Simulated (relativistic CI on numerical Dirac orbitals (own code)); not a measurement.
# Line list: Electric-dipole lines, Mc XCVII

These numbers are calculated, not measured: Dirac-Coulomb-Breit CI, separate exchange-only KLI orbitals for each configuration, a model potential for QED, unscaled Slater integrals (own radial code, finite nucleus).

Configuration list (outside the closed core [Ne]): 3s²3p⁶3d, 3s²3p⁵3d², 3s3p⁶3d², 3s²3p⁶4s, 3s²3p⁶4p, 3s²3p⁶4d, 3s²3p⁵3d4s, 3s²3p⁶4f, 3s²3p⁵3d4p, 3s²3p⁵3d4d, 3s²3p⁶5s, 3s²3p⁵3d4f, 3s²3p⁶5p, 3s3p⁶3d4s, 3s²3p⁶5d, 3s²3p⁶5f, 3s²3p⁶5g, 3s3p⁶3d4p, 3s3p⁶4s², 3s²3p⁵3d5s, 3s²3p⁶6s, 3p⁶3d³, 3p⁵3d⁴, 3p⁵3d³4s, 3p⁶3d²4s, 3p⁵3d²4s². Double excitations out of closed p, d and f shells are left out; levels of such configurations are missing from the list, as are those of other unlisted configurations, and high levels can miss mixing partners. These lack a partner that the ground configuration has and come out too high: 3s²3p⁵3d4p, 3s²3p⁵3d4d, 3s²3p⁵3d4f, 3s²3p⁵3d5s.

| λ vac (nm) | Lower | Upper | A (s⁻¹) | E lower (eV) | E upper (eV) |
| --- | --- | --- | --- | --- | --- |
| 0.15810 | 3s²3p⁶3d ²D5/2 [7] | 3s²3p⁵3d4d ²F°7/2 [209] | 9.51e+14 | 590.97 | 8433.19 |
| 0.15812 | 3s²3p⁶3d ²D3/2 [1] | 3s²3p⁵3d4d ²D°3/2 [133] | 8.79e+14 | 0.00 | 7841.38 |
| 0.15812 | 3s²3p⁶3d ²D3/2 [1] | 3s²3p⁵3d4d ²F°5/2 [132] | 1.09e+15 | 0.00 | 7841.03 |
| 0.16411 | 3s²3p⁶3d ²D3/2 [1] | 3s²3p⁶4f ²F°5/2 [111] | 1.45e+15 | 0.00 | 7554.88 |
| 0.16416 | 3s²3p⁵3d² ⁴D°3/2 [2] | 3s²3p⁵3d4f ⁴G5/2 [159] | 1.12e+15 | 459.97 | 8012.65 |
| 0.16421 | 3s²3p⁵3d² ⁴F°5/2 [4] | 3s²3p⁵3d4f ⁴G7/2 [163] | 1.84e+15 | 471.56 | 8022.08 |
| 0.16422 | 3s²3p⁵3d² ⁴G°9/2 [9] | 3s²3p⁵3d4f ⁴G9/2 [225] | 6.64e+14 | 1042.30 | 8592.40 |
| 0.16428 | 3s²3p⁵3d² ²G°7/2 [5] | 3s²3p⁵3d4f ²H9/2 [161] | 2.28e+15 | 471.71 | 8018.67 |
| 0.16430 | 3s²3p⁵3d² ⁴G°9/2 [9] | 3s²3p⁵3d4f ²H11/2 [222] | 1.09e+15 | 1042.30 | 8588.55 |
| 0.16433 | 3s²3p⁵3d² ⁴D°1/2 [3] | 3s²3p⁵3d4f ⁴F3/2 [160] | 1.88e+15 | 470.19 | 8015.08 |
| 0.16441 | 3s²3p⁵3d² ⁴F°5/2 [4] | 3s²3p⁵3d4f ⁴G5/2 [159] | 7.40e+14 | 471.56 | 8012.65 |
| 0.16442 | 3s²3p⁵3d² ⁴D°3/2 [2] | 3s²3p⁵3d4f ²D5/2 [154] | 6.08e+14 | 459.97 | 8000.58 |
| 0.16443 | 3s²3p⁵3d² ²G°7/2 [14] | 3s²3p⁵3d4f ²H9/2 [229] | 1.11e+15 | 1064.25 | 8604.59 |
| 0.16446 | 3s²3p⁵3d² ²F°5/2 [21] | 3s²3p⁵3d4f ²G7/2 [242] | 1.50e+15 | 1136.47 | 8675.56 |
| 0.16449 | 3s²3p⁵3d² ²G°7/2 [16] | 3s²3p⁵3d4f ⁴G9/2 [233] | 1.14e+15 | 1085.19 | 8622.52 |
| 0.16450 | 3s²3p⁵3d² ²G°7/2 [5] | 3s²3p⁵3d4f ²F7/2 [158] | 5.62e+14 | 471.71 | 8008.54 |
| 0.16451 | 3s²3p⁵3d² ²G°9/2 [18] | 3s²3p⁵3d4f ²H11/2 [234] | 1.51e+15 | 1091.80 | 8628.54 |
| 0.16452 | 3s²3p⁵3d² ²H°11/2 [11] | 3s²3p⁵3d4f ²I13/2 [226] | 1.56e+15 | 1058.97 | 8594.86 |
| 0.16489 | 3s²3p⁵3d² ²P°3/2 [6] | 3s²3p⁵3d4f ²P3/2 [166] | 1.50e+15 | 520.15 | 8039.19 |
| 0.16495 | 3s²3p⁵3d² ²P°3/2 [6] | 3s²3p⁵3d4f ²D5/2 [165] | 1.36e+15 | 520.15 | 8036.58 |
| 0.17527 | 3s²3p⁵3d² ⁴G°11/2 [23] | 3s²3p⁵3d4f ⁴H13/2 [252] | 1.46e+15 | 1629.97 | 8703.85 |
| 0.17538 | 3s²3p⁵3d² ²F°7/2 [28] | 3s²3p⁵3d4f ²G9/2 [262] | 1.09e+15 | 1694.86 | 8764.43 |
| 0.17544 | 3s²3p⁵3d² ⁴F°9/2 [25] | 3s²3p⁵3d4f ⁴G11/2 [254] | 2.35e+15 | 1649.69 | 8716.88 |
| 0.17559 | 3s²3p⁵3d² ⁴G°11/2 [23] | 3s²3p⁵3d4f ⁴H13/2 [245] | 1.02e+15 | 1629.97 | 8690.83 |
| 0.17563 | 3s²3p⁶3d ²D5/2 [7] | 3s²3p⁶4f ²F°7/2 [124] | 1.44e+15 | 590.97 | 7650.41 |
| 0.17576 | 3s²3p⁵3d² ²D°5/2 [24] | 3s²3p⁵3d4f ²F7/2 [250] | 1.45e+15 | 1647.80 | 8702.13 |
| 0.17584 | 3s²3p⁵3d² ⁴G°9/2 [9] | 3s²3p⁵3d4f ²H11/2 [171] | 1.23e+15 | 1042.30 | 8093.45 |
| 0.17596 | 3s²3p⁵3d² ⁴F°7/2 [10] | 3s²3p⁵3d4f ⁴F9/2 [172] | 1.11e+15 | 1050.92 | 8096.96 |
| 0.17601 | 3s²3p⁵3d² ⁴D°3/2 [12] | 3s²3p⁵3d4f ²F5/2 [175] | 1.03e+15 | 1060.20 | 8104.24 |
| 0.17603 | 3s²3p⁵3d² ⁴D°5/2 [8] | 3s²3p⁵3d4f ⁴D7/2 [170] | 1.29e+15 | 1038.69 | 8082.03 |
| 0.17603 | 3s²3p⁵3d² ²F°7/2 [26] | 3s²3p⁵3d4f ²G9/2 [249] | 1.51e+15 | 1657.58 | 8700.78 |
| 0.17605 | 3s²3p⁵3d² ²D°5/2 [30] | 3s²3p⁵3d4f ²F7/2 [263] | 1.93e+15 | 1731.03 | 8773.52 |
| 0.17608 | 3s²3p⁵3d² ²G°7/2 [14] | 3s²3p⁵3d4f ²G9/2 [176] | 7.27e+14 | 1064.25 | 8105.57 |
| 0.17609 | 3s²3p⁵3d² ⁴P°5/2 [13] | 3s²3p⁵3d4f ⁴D7/2 [174] | 9.94e+14 | 1061.65 | 8102.60 |
| 0.17610 | 3s²3p⁵3d² ²H°11/2 [11] | 3s²3p⁵3d4f ²I13/2 [173] | 1.28e+15 | 1058.97 | 8099.54 |
| 0.17627 | 3s²3p⁵3d² ²F°7/2 [28] | 3s²3p⁵3d4f ²G9/2 [258] | 1.10e+15 | 1694.86 | 8728.55 |
| 0.17631 | 3s²3p⁵3d² ²G°7/2 [16] | 3s²3p⁵3d4f ²H9/2 [179] | 1.12e+15 | 1085.19 | 8117.36 |
| 0.17636 | 3s²3p⁵3d² ²G°9/2 [18] | 3s²3p⁵3d4f ²H11/2 [181] | 1.20e+15 | 1091.80 | 8121.97 |
| 0.31391 | 3s²3p⁶3d ²D3/2 [1] | 3s²3p⁵3d² ²D°3/2 [34] | 3.64e+14 | 0.00 | 3949.63 |
| 0.31528 | 3s²3p⁶3d ²D5/2 [7] | 3s²3p⁵3d² ²F°7/2 [44] | 2.26e+14 | 590.97 | 4523.45 |
| 0.31586 | 3s²3p⁶3d ²D5/2 [7] | 3s²3p⁵3d² ²D°5/2 [43] | 2.34e+14 | 590.97 | 4516.26 |
| 0.32227 | 3s²3p⁵3d² ²H°11/2 [11] | 3s3p⁶3d² ²G9/2 [49] | 2.46e+14 | 1058.97 | 4906.20 |
| 0.32278 | 3s²3p⁵3d² ²G°7/2 [5] | 3s3p⁶3d² ²F5/2 [36] | 2.70e+14 | 471.71 | 4312.91 |
| 0.32319 | 3s²3p⁵3d² ⁴G°9/2 [9] | 3s3p⁶3d² ⁴F7/2 [46] | 2.40e+14 | 1042.30 | 4878.54 |
| 1.0910 | 3s²3p⁶3d ²D3/2 [1] | 3s²3p⁵3d² ²F°5/2 [21] | 1.14e+13 | 0.00 | 1136.47 |

Terms are leading LS components. Brackets give the number of a level in order of energy, since labels repeat. The list gives strong lines, with weight on those to low levels, without lines whose two gauges differ by over a factor of 2.5, among the lowest 400 of 905 levels, so that lines to higher ones, which can be the strongest, are missing. Levels whose partners in the same complex of configurations lie outside the list can be far off, and so can their lines. Rates are taken at the computed energies, electric ones in the length gauge.

At this charge energies of transitions that change n are usually good to better than 1 %, and those within a shell (Δn = 0) to a few per cent.

LS names give the leading component of a level, which can be under half, so a name can repeat, a term be missing and a line seem to break the LS rules.

The run behind this took 3 s (wall time) on one thread of Arm Neoverse N1. The host was shared, so the time is rough.
